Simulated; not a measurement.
Program: an electronic-structure code. Geometries: PBE0-D4/def2-TZVP. ΔE: electronic, gas phase. CCSD(T)/CBS is the MP2 limit (def2-TZVPP, def2-QZVPP) plus CCSD(T) − MP2 in def2-TZVPP, frozen cores. Functionals use def2-TZVPP. B3LYP here is the variant with VWN-RPA as its local correlation; programs differ in this. For Br, Ge outer-core shells are correlated without core-valence functions, which leaves a few kJ/mol of doubt a bond. Scalar relativity is left out up to krypton. One conformer a species, not always the lowest.

Reaction (substitution at a C–C bond): `CCCCCBr` + `[NH2][GeH3]` → `CC[NH][GeH3]` + `CCCBr`

| level | ΔE (kcal/mol) | difference from CCSD(T)/CBS |
| --- | --- | --- |
| r2SCAN-D4 | 7.3 | -0.4 |
| PBE0-D4 | 7.2 | -0.5 |
| B3LYP-D4 | 6.4 | -1.3 |
| ωB97X-V | 7.2 | -0.5 |
| B2PLYP | 7.0 | -0.7 |
| PBE | 6.6 | -1.1 |
| PBE0 | 7.2 | -0.5 |
| B3LYP | 6.4 | -1.3 |
| HF/def2-TZVPP | 6.9 | -0.8 |
| SCS-MP2/def2-TZVPP | 7.5 | -0.2 |
| CCSD(T)/def2-TZVPP | 7.6 | -0.1 |
| MP2/def2-QZVPP | 8.1 | 0.4 |
| SCS-MP2/def2-QZVPP | 7.6 | -0.1 |
| HF/CBS(def2) | 6.9 | -0.8 |
| MP2/CBS(def2) | 8.1 | 0.4 |
| CCSD/CBS(def2) | 7.7 | 0.0 |
| CCSD(T)/CBS | 7.7 | 0 |

Largest T1 diagnostic among the species: 0.011.

In def2-TZVPP, CCSD(T) changes the Hartree–Fock value by +0.8 kcal/mol (the triples alone add −0.0 kcal/mol) and MP2 changes it by +1.1 kcal/mol.

CCSD(T)/CBS has its own doubt, a few kJ/mol and more with outer-core shells, so smaller differences from it don't rank the levels.

Wall times of runs on species here (7 to 17 atoms): PBE0-D4/def2-TZVPP single point (4 runs), 1.4 to 8.5 s each on 2 to 4 threads, plus one NVIDIA H100 GPU for one of the runs; PBE0-D4/def2-TZVP vibrational analysis (2 runs), 38 to 75 s each on 2 threads, plus one NVIDIA H100 GPU for one of the runs. They ran on AMD EPYC 7R13 or Arm Neoverse V2 (where recorded). Some hosts and some GPUs were shared, so the times are rough. The program was a development build.
